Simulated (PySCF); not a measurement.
PySCF input file for C₅H₈NO, SMILES CN1[CH]CCC1=O, multiplicity 2, PBE/def2-TZVP. Geometry: PBE-D3(BJ)/def2-SVP. The isomer is the one that the SMILES or the coordinates give; other isomers of the formula were not compared. Other conformers were not sampled.

```python
import numpy as np
from pyscf import gto, scf, dft, lo
from pyscf.data import radii

mol = gto.M(
    atom='''
    C     2.10998348   -0.23642463   -0.13927690
    N     0.66561263   -0.28667857   -0.11955515
    C    -0.09805445   -1.39161121   -0.46744748
    C    -1.54736819   -0.99425649   -0.48375448
    C    -1.55702838    0.34218212    0.28799443
    C    -0.09760472    0.80098742    0.32237831
    O     0.35940560    1.87444579    0.69398605
    H     2.50063257   -0.40778317   -1.16434564
    H     2.40675989    0.77236252    0.20631246
    H     2.54264555   -1.00319950    0.53701164
    H     0.36309297   -2.20981145   -1.03617245
    H    -2.21090990   -1.76312836   -0.03553614
    H    -1.91268026   -0.84763337   -1.52963600
    H    -2.19696792    1.12931069   -0.15369555
    H    -1.88667265    0.21580293    1.34169594
    ''',
    basis='def2-TZVP',
    charge=0,
    spin=1,
    max_memory=1600,
    verbose=4,
)
mf = dft.UKS(mol, xc='pbe').density_fit(auxbasis='def2-universal-jkfit')
mf.grids.level = 3
mf.conv_tol = 1e-10
mf.max_cycle = 100
mf.kernel()
fine, coarse = mf.grids, dft.Grids(mol).set(level=1).build(with_non0tab=True)
for _ in range(3):  # follow internal instabilities
    mf.grids = coarse
    mo, _, stable, _ = mf.stability(return_status=True, nroots=4)
    mf.grids = fine
    if stable:
        break
    mf.kernel(mf.make_rdm1(mo, mf.mo_occ))
mf.analyze()

dm = mf.make_rdm1()
dma, dmb = (dm[0], dm[1]) if dm.ndim == 3 else (dm / 2, dm / 2)
S, Zs, sl = mol.intor('int1e_ovlp'), mol.atom_charges(), mol.aoslice_by_atom()[:, 2:]
def atom_sum(d, blocks=sl):
    return np.array([d[p0:p1].sum() for p0, p1 in blocks])
pop = {'Mulliken': (atom_sum(np.diag(dma @ S)), atom_sum(np.diag(dmb @ S)))}
for name, c in (('lowdin', lo.orth_ao(mol, 'lowdin', pre_orth_ao=None)), ('meta_lowdin', lo.orth_ao(mol, 'meta_lowdin'))):
    c = S @ c
    pop[name] = (atom_sum(np.diag(c.T @ dma @ c)), atom_sum(np.diag(c.T @ dmb @ c)))

for name, (a, b) in pop.items():
    print(name, 'charges', (Zs - a - b).round(4), 'spin', (a - b).round(4))
PS, RS = (dma + dmb) @ S, (dma - dmb) @ S
mayer = np.array([[(PS[a:b, c:d] * PS[c:d, a:b].T + RS[a:b, c:d] * RS[c:d, a:b].T).sum() for c, d in sl] for a, b in sl])
c = S @ lo.orth_ao(mol, 'lowdin', pre_orth_ao=None)
wa, wb = c.T @ dma @ c, c.T @ dmb @ c
wiberg = np.array([[2 * (wa[a:b, e:f]**2 + wb[a:b, e:f]**2).sum() for e, f in sl] for a, b in sl])
for i in range(mol.natm):
    for j in range(i):
        if max(mayer[i, j], wiberg[i, j]) > 0.1:
            print(f'bond order {mol.atom_symbol(j)}{j + 1}-{mol.atom_symbol(i)}{i + 1}: Mayer {mayer[i, j]:.3f}, Wiberg (Lowdin) {wiberg[i, j]:.3f}')
# multipoles about the centre of nuclear charge
Zn = np.array([gto.charge(mol.atom_pure_symbol(i)) for i in range(mol.natm)])
O = Zn @ mol.atom_coords() / Zn.sum()
R = mol.atom_coords() - O
with mol.with_common_orig(O):
    r, rr = mol.intor('int1e_r'), mol.intor('int1e_rr').reshape(3, 3, mol.nao, mol.nao)
dip = (Zs @ R - np.einsum('xij,ij->x', r, dma + dmb)) * 2.541746473
q2 = np.einsum('a,ax,ay->xy', Zs, R, R) - np.einsum('xyij,ij->xy', rr, dma + dmb)
quad = (1.5 * q2 - 0.5 * np.trace(q2) * np.eye(3)) * 1.3450342
print('dipole / D', dip.round(4), 'traceless quadrupole (Buckingham) / D A', quad.round(4))
# charges fitted to the electrostatic potential on shells of 1.4 to 2.0 van der Waals radii
rv = radii.VDW[Zn]
leb = dft.LebedevGrid.MakeAngularGrid(50)[:, :3]
pts = np.vstack([p for s in (1.4, 1.6, 1.8, 2.0) for i in range(mol.natm) for p in [mol.atom_coord(i) + s * rv[i] * leb]
                 for p in [p[(np.linalg.norm(p[:, None] - mol.atom_coords(), axis=2) >= s * rv - 1e-6).all(1)]]])
A = 1 / np.linalg.norm(pts[:, None] - mol.atom_coords(), axis=2)
V = A @ Zs - np.hstack([np.einsum('gij,ij->g', mol.intor('int1e_grids', grids=p), dma + dmb) for p in np.array_split(pts, 40)])
n = mol.natm
esp = np.linalg.solve(np.block([[A.T @ A, np.ones((n, 1))], [np.ones((1, n)), np.zeros((1, 1))]]), np.r_[A.T @ V, mol.charge])[:n]
print('ESP charges', esp.round(4))
```

Log of the run:

```
PySCF version 2.14.0

[INPUT] verbose = 4
[INPUT] num. atoms = 15
[INPUT] num. electrons = 53
[INPUT] charge = 0
[INPUT] spin (= nelec alpha-beta = 2S) = 1
[INPUT] symmetry False subgroup None
[INPUT] Mole.unit = angstrom
[INPUT] Symbol           X                Y                Z      unit          X                Y                Z       unit  Magmom
[INPUT]  1 C      2.109983480000  -0.236424630000  -0.139276900000 AA    3.987290904557  -0.446777799802  -0.263195196478 Bohr   0.0
[INPUT]  2 N      0.665612630000  -0.286678570000  -0.119555150000 AA    1.257825575751  -0.541743983082  -0.225926490281 Bohr   0.0
[INPUT]  3 C     -0.098054450000  -1.391611210000  -0.467447480000 AA   -0.185296055795  -2.629764058775  -0.883347714818 Bohr   0.0
[INPUT]  4 C     -1.547368190000  -0.994256490000  -0.483754480000 AA   -2.924102092964  -1.878872463671  -0.914163478731 Bohr   0.0
[INPUT]  5 C     -1.557028380000   0.342182120000   0.287994430000 AA   -2.942357206375   0.646630491523   0.544230598100 Bohr   0.0
[INPUT]  6 C     -0.097604720000   0.800987420000   0.322378310000 AA   -0.184446189265   1.513646853022   0.609206714400 Bohr   0.0
[INPUT]  7 O      0.359405600000   1.874445790000   0.693986050000 AA    0.679178151635   3.542189178444   1.311443568769 Bohr   0.0
[INPUT]  8 H      2.500632570000  -0.407783170000  -1.164345640000 AA    4.725510695467  -0.770598509507  -2.200294373931 Bohr   0.0
[INPUT]  9 H      2.406759890000   0.772362520000   0.206312460000 AA    4.548117039688   1.459553631679   0.389874045485 Bohr   0.0
[INPUT] 10 H      2.542645550000  -1.003199500000   0.537011640000 AA    4.804903721344  -1.895772303301   1.014804925304 Bohr   0.0
[INPUT] 11 H      0.363092970000  -2.209811450000  -1.036172450000 AA    0.686146271055  -4.175938427428  -1.958082148320 Bohr   0.0
[INPUT] 12 H     -2.210909900000  -1.763128360000  -0.035536140000 AA   -4.178014197090  -3.331829722854  -0.067153572124 Bohr   0.0
[INPUT] 13 H     -1.912680260000  -0.847633370000  -1.529636000000 AA   -3.614441855262  -1.601794923342  -2.890593110275 Bohr   0.0
[INPUT] 14 H     -2.196967920000   1.129310690000  -0.153695550000 AA   -4.151667673255   2.134087913644  -0.290442496064 Bohr   0.0
[INPUT] 15 H     -1.886672650000   0.215802930000   1.341695940000 AA   -3.565294595207   0.407808434579   2.535437869041 Bohr   0.0

nuclear repulsion = 302.978645336265
number of shells = 109
number of NR pGTOs = 386
number of NR cGTOs = 265
basis = def2-TZVP
ecp = {}


[settings echo left out]
init E= -325.653815497541
  alpha nocc = 27  HOMO = -0.159270491008552  LUMO = -0.06644482700219
  beta  nocc = 26  HOMO = -0.321934268805471  LUMO = -0.159270491008538

WARN: HOMO -0.159270491008552 >= LUMO -0.159270491008538

cycle= 1 E= -324.822580650004  delta_E= 0.831  |g|= 0.684  |ddm|= 2.15
  alpha nocc = 27  HOMO = -0.0118241125554093  LUMO = 0.0224323928377942
  beta  nocc = 26  HOMO = -0.0654266388051639  LUMO = -0.00988425524903391
  HOMO = -0.0118241125554  LUMO = -0.00988425524903  gap/eV = 0.05279
cycle= 2 E= -322.529042352263  delta_E= 2.29  |g|= 2.09  |ddm|= 5.36
  alpha nocc = 27  HOMO = -0.0752520727284285  LUMO = 0.00895153698903073
  beta  nocc = 26  HOMO = -0.225383405231227  LUMO = -0.0462630138139595
  HOMO = -0.0752520727284  LUMO = -0.046263013814  gap/eV = 0.78883
cycle= 3 E= -324.850786945042  delta_E= -2.32  |g|= 0.527  |ddm|= 5.16
  alpha nocc = 27  HOMO = -0.134050676384426  LUMO = -0.000466283862274731
  beta  nocc = 26  HOMO = -0.211700532797234  LUMO = -0.0982701964128232
  HOMO = -0.134050676384  LUMO = -0.0982701964128  gap/eV = 0.97364
cycle= 4 E= -325.001956592826  delta_E= -0.151  |g|= 0.159  |ddm|= 0.79
  alpha nocc = 27  HOMO = -0.133075819149386  LUMO = -0.0223321609378075
  beta  nocc = 26  HOMO = -0.222411266135264  LUMO = -0.089488521201833
  HOMO = -0.133075819149  LUMO = -0.0894885212018  gap/eV = 1.18607
cycle= 5 E= -325.008747735624  delta_E= -0.00679  |g|= 0.109  |ddm|= 0.189
  alpha nocc = 27  HOMO = -0.130327877301262  LUMO = -0.0099894473968547
  beta  nocc = 26  HOMO = -0.211256034651839  LUMO = -0.0833654482631161
  HOMO = -0.130327877301  LUMO = -0.0833654482631  gap/eV = 1.27791
cycle= 6 E= -325.014176962804  delta_E= -0.00543  |g|= 0.0242  |ddm|= 0.129
  alpha nocc = 27  HOMO = -0.130036077116578  LUMO = -0.0109850162734304
  beta  nocc = 26  HOMO = -0.21317422074182  LUMO = -0.081744858023022
  HOMO = -0.130036077117  LUMO = -0.081744858023  gap/eV = 1.31407
cycle= 7 E= -325.014433505962  delta_E= -0.000257  |g|= 0.0103  |ddm|= 0.0319
  alpha nocc = 27  HOMO = -0.130644854033221  LUMO = -0.0121840750725575
  beta  nocc = 26  HOMO = -0.214654093491532  LUMO = -0.0816474443393282
  HOMO = -0.130644854033  LUMO = -0.0816474443393  gap/eV = 1.33329
cycle= 8 E= -325.014472987699  delta_E= -3.95e-05  |g|= 0.0054  |ddm|= 0.016
  alpha nocc = 27  HOMO = -0.130771207432499  LUMO = -0.0119141219873988
  beta  nocc = 26  HOMO = -0.214222953773447  LUMO = -0.0813953861714154
[...]
pop of  5 C 2s        0.45859 | 0.45645
pop of  5 C 3s        0.00434 | 0.00424
pop of  5 C 4s        0.00040 | 0.00035
pop of  5 C 5s        0.00010 | 0.00009
pop of  5 C 2px       0.47636 | 0.47633
pop of  5 C 2py       0.42802 | 0.42299
pop of  5 C 2pz       0.46406 | 0.41292
pop of  5 C 3px       0.00306 | 0.00311
pop of  5 C 3py       0.00618 | 0.00620
pop of  5 C 3pz       0.00213 | 0.00163
pop of  5 C 4px       0.00032 | 0.00032
pop of  5 C 4py       0.00055 | 0.00050
pop of  5 C 4pz       0.00016 | 0.00015
pop of  5 C 3dxy      0.00161 | 0.00156
pop of  5 C 3dyz      0.00228 | 0.00182
pop of  5 C 3dz^2     0.00175 | 0.00116
pop of  5 C 3dxz      0.00082 | 0.00050
pop of  5 C 3dx2-y2    0.00138 | 0.00129
pop of  5 C 4dxy      0.00031 | 0.00030
pop of  5 C 4dyz      0.00010 | 0.00010
pop of  5 C 4dz^2     0.00011 | 0.00006
pop of  5 C 4dxz      0.00014 | 0.00009
pop of  5 C 4dx2-y2    0.00033 | 0.00033
pop of  5 C 4f-3      0.00019 | 0.00018
pop of  5 C 4f-2      0.00022 | 0.00023
pop of  5 C 4f-1      0.00031 | 0.00032
pop of  5 C 4f+0      0.00031 | 0.00033
pop of  5 C 4f+1      0.00016 | 0.00017
pop of  5 C 4f+2      0.00018 | 0.00018
pop of  5 C 4f+3      0.00036 | 0.00035
pop of  6 O 1s        0.99996 | 0.99996
pop of  6 O 2s        0.84801 | 0.84679
pop of  6 O 3s        0.00482 | 0.00485
pop of  6 O 4s        0.00024 | 0.00025
pop of  6 O 5s        0.00003 | 0.00003
pop of  6 O 2px       0.88001 | 0.87921
pop of  6 O 2py       0.75412 | 0.74647
pop of  6 O 2pz       0.77191 | 0.69487
pop of  6 O 3px       0.00283 | 0.00288
pop of  6 O 3py       0.00109 | 0.00103
pop of  6 O 3pz       0.00138 | 0.00083
pop of  6 O 4px       0.00008 | 0.00008
pop of  6 O 4py       0.00011 | 0.00010
pop of  6 O 4pz       0.00012 | 0.00003
pop of  6 O 3dxy      0.00187 | 0.00187
pop of  6 O 3dyz      0.00171 | 0.00173
pop of  6 O 3dz^2     0.00093 | 0.00093
pop of  6 O 3dxz      0.00041 | 0.00038
pop of  6 O 3dx2-y2    0.00183 | 0.00185
pop of  6 O 4dxy      0.00012 | 0.00011
pop of  6 O 4dyz      0.00010 | 0.00009
pop of  6 O 4dz^2     0.00006 | 0.00006
pop of  6 O 4dxz      0.00004 | 0.00002
pop of  6 O 4dx2-y2    0.00012 | 0.00011
pop of  6 O 4f-3      0.00007 | 0.00007
pop of  6 O 4f-2      0.00007 | 0.00007
pop of  6 O 4f-1      0.00005 | 0.00006
pop of  6 O 4f+0      0.00005 | 0.00005
pop of  6 O 4f+1      0.00001 | 0.00001
pop of  6 O 4f+2      0.00006 | 0.00006
pop of  6 O 4f+3      0.00016 | 0.00016
pop of  7 H 1s        0.43874 | 0.43150
pop of  7 H 2s        0.00230 | 0.00198
pop of  7 H 3s        0.00135 | 0.00126
pop of  7 H 2px       0.00010 | 0.00011
pop of  7 H 2py       0.00004 | 0.00004
pop of  7 H 2pz       0.00029 | 0.00028
pop of  8 H 1s        0.41948 | 0.42004
pop of  8 H 2s        0.00288 | 0.00291
pop of  8 H 3s        0.00157 | 0.00157
pop of  8 H 2px       0.00012 | 0.00012
pop of  8 H 2py       0.00030 | 0.00030
pop of  8 H 2pz       0.00006 | 0.00007
pop of  9 H 1s        0.43908 | 0.42914
pop of  9 H 2s        0.00274 | 0.00202
pop of  9 H 3s        0.00139 | 0.00128
pop of  9 H 2px       0.00011 | 0.00012
pop of  9 H 2py       0.00017 | 0.00018
pop of  9 H 2pz       0.00016 | 0.00014
pop of  10 H 1s        0.42585 | 0.44215
pop of  10 H 2s        0.00211 | 0.00221
pop of  10 H 3s        0.00146 | 0.00132
pop of  10 H 2px       0.00010 | 0.00010
pop of  10 H 2py       0.00051 | 0.00023
pop of  10 H 2pz       0.00064 | 0.00016
pop of  11 H 1s        0.44276 | 0.42593
pop of  11 H 2s        0.00195 | 0.00187
pop of  11 H 3s        0.00124 | 0.00120
pop of  11 H 2px       0.00016 | 0.00013
pop of  11 H 2py       0.00022 | 0.00016
pop of  11 H 2pz       0.00007 | 0.00007
pop of  12 H 1s        0.46122 | 0.41741
pop of  12 H 2s        0.00230 | 0.00178
pop of  12 H 3s        0.00138 | 0.00117
pop of  12 H 2px       0.00013 | 0.00009
pop of  12 H 2py       0.00009 | 0.00005
pop of  12 H 2pz       0.00032 | 0.00024
pop of  13 H 1s        0.42916 | 0.42783
pop of  13 H 2s        0.00225 | 0.00226
pop of  13 H 3s        0.00128 | 0.00126
pop of  13 H 2px       0.00012 | 0.00013
pop of  13 H 2py       0.00018 | 0.00018
pop of  13 H 2pz       0.00007 | 0.00006
pop of  14 H 1s        0.43269 | 0.42522
pop of  14 H 2s        0.00238 | 0.00208
pop of  14 H 3s        0.00128 | 0.00124
pop of  14 H 2px       0.00009 | 0.00009
pop of  14 H 2py       0.00004 | 0.00004
pop of  14 H 2pz       0.00026 | 0.00026
In total            27.00000 | 26.00000
 [note: PySCF takes these on meta-Lowdin orbitals]
 ** Mulliken atomic charges   ( Nelec_alpha | Nelec_beta ) **
charge of  0C =     -0.26036  (     3.12838      3.13198 )
charge of  1N =     -0.04507  (     3.55902      3.48605 )
charge of  2C =     -0.14807  (     3.44350      2.70457 )
charge of  3C =     -0.21175  (     3.09219      3.11956 )
charge of  4C =     -0.25522  (     3.12661      3.12861 )
charge of  5C =      0.35104  (     2.85476      2.79420 )
charge of  6O =     -0.45741  (     4.27235      4.18506 )
charge of  7H =      0.12201  (     0.44283      0.43516 )
charge of  8H =      0.15058  (     0.42442      0.42501 )
charge of  9H =      0.12348  (     0.44365      0.43287 )
charge of  10H =      0.12316  (     0.43067      0.44617 )
charge of  11H =      0.12425  (     0.44639      0.42936 )
charge of  12H =      0.11383  (     0.46544      0.42073 )
charge of  13H =      0.13521  (     0.43306      0.43173 )
charge of  14H =      0.13432  (     0.43674      0.42893 )
Dipole moment(X, Y, Z, Debye): -0.34565, -2.76923, -1.29380
Mulliken charges [-0.321   0.0594 -0.1939 -0.1604 -0.1673  0.1016 -0.3124  0.1293  0.1648
  0.1307  0.1233  0.1111  0.1014  0.1217  0.1116] spin [-0.0124  0.0527  0.7872 -0.0336 -0.0176  0.0653  0.0889  0.0092 -0.0009
  0.0141 -0.0302  0.0184  0.0469  0.0009  0.0113]
lowdin charges [-0.2912  0.2138 -0.2227 -0.2654 -0.2128 -0.4146  0.0856  0.1233  0.1391
  0.1241  0.1269  0.1436  0.1447  0.1497  0.156 ] spin [ 9.100e-03  1.003e-01  6.215e-01  5.030e-02  3.000e-03  7.070e-02
  7.820e-02  4.500e-03 -5.000e-04  6.300e-03  5.900e-03  1.350e-02
  3.120e-02  1.400e-03  4.700e-03]
meta_lowdin charges [-0.2604 -0.0451 -0.1481 -0.2118 -0.2552  0.351  -0.4574  0.122   0.1506
  0.1235  0.1232  0.1242  0.1138  0.1352  0.1343] spin [-3.600e-03  7.300e-02  7.389e-01 -2.740e-02 -2.000e-03  6.060e-02
  8.730e-02  7.700e-03 -6.000e-04  1.080e-02 -1.550e-02  1.700e-02
  4.470e-02  1.300e-03  7.800e-03]
bond order C1-N2: Mayer 0.944, Wiberg (Lowdin) 1.263
bond order C1-C3: Mayer 0.015, Wiberg (Lowdin) 0.168
bond order N2-C3: Mayer 1.145, Wiberg (Lowdin) 1.460
bond order N2-C4: Mayer 0.001, Wiberg (Lowdin) 0.161
bond order C3-C4: Mayer 1.072, Wiberg (Lowdin) 1.299
bond order N2-C5: Mayer -0.036, Wiberg (Lowdin) 0.156
bond order C3-C5: Mayer -0.003, Wiberg (Lowdin) 0.176
bond order C4-C5: Mayer 1.042, Wiberg (Lowdin) 1.183
bond order C1-C6: Mayer 0.009, Wiberg (Lowdin) 0.167
bond order N2-C6: Mayer 1.119, Wiberg (Lowdin) 1.359
bond order C3-C6: Mayer 0.054, Wiberg (Lowdin) 0.246
bond order C4-C6: Mayer 0.009, Wiberg (Lowdin) 0.158
bond order C5-C6: Mayer 0.992, Wiberg (Lowdin) 1.136
bond order N2-O7: Mayer 0.030, Wiberg (Lowdin) 0.191
bond order C5-O7: Mayer -0.021, Wiberg (Lowdin) 0.149
bond order C6-O7: Mayer 2.055, Wiberg (Lowdin) 2.588
bond order C1-H8: Mayer 0.955, Wiberg (Lowdin) 0.914
bond order C1-H9: Mayer 0.948, Wiberg (Lowdin) 0.893
bond order C1-H10: Mayer 0.954, Wiberg (Lowdin) 0.912
bond order C3-H11: Mayer 0.957, Wiberg (Lowdin) 0.885
bond order C4-H12: Mayer 0.941, Wiberg (Lowdin) 0.848
bond order C4-H13: Mayer 0.919, Wiberg (Lowdin) 0.834
bond order C5-H14: Mayer 0.947, Wiberg (Lowdin) 0.845
bond order C5-H15: Mayer 0.918, Wiberg (Lowdin) 0.829
dipole / D [-0.3456 -2.7692 -1.2938] traceless quadrupole (Buckingham) / D A [[ 8.5987 -2.806  -1.4532]
 [-2.806  -8.9724 -2.3353]
 [-1.4532 -2.3353  0.3738]]
ESP charges [-0.5533  0.2249 -0.4222  0.0138 -0.4117  0.5285 -0.5378  0.1728  0.1922
  0.1723  0.1874  0.0742  0.068   0.1414  0.1494]
```

Self-consistency was reached.

Cost: very roughly 13 core-minutes.
